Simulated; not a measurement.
Level of theory: PBE0-D3(BJ)/def2-TZVP // B3LYP-D3(BJ)/def2-SVP. Isolated molecules, 0 K electronic values unless said otherwise. One relaxed conformer stands for a flexible species; it need not be the lowest.  In the def2 sets, heavy atoms carry core potentials.

Reference species (SMILES): `CCC[CH2][Sb]([OH])[OH]` (neutral, multiplicity 1).

The vertical ionisation energy (Delta-SCF) is 8.91 eV and the LUMO comes out as -0.76 eV. The HOMO–LUMO gap is 6.32 eV.

After one change: the vertical ionisation energy (Delta-SCF) goes up by 1.35 eV; the LUMO drops by 0.78 eV; the HOMO–LUMO gap rises by 0.33 eV.

Problem. What was changed between the two runs? The new species is one of these.
(A) `[OH][Sb]([OH])[CH]1CCCC1`
(B) `[OH][Sb]([OH])[C](F)(F)F` (H–O–Sb–O torsion 53°, O–Sb–O–H torsion 98°)
(C) `[CH3][Sb]([OH])[OH]` (O–Sb–O–H torsion -90°, O–Sb–O–H torsion -51°)
(D) `C[CH2][Sb]([OH])[OH]`

Solution. B, `[OH][Sb]([OH])[C](F)(F)F` (H–O–Sb–O torsion 53°, O–Sb–O–H torsion 98°)
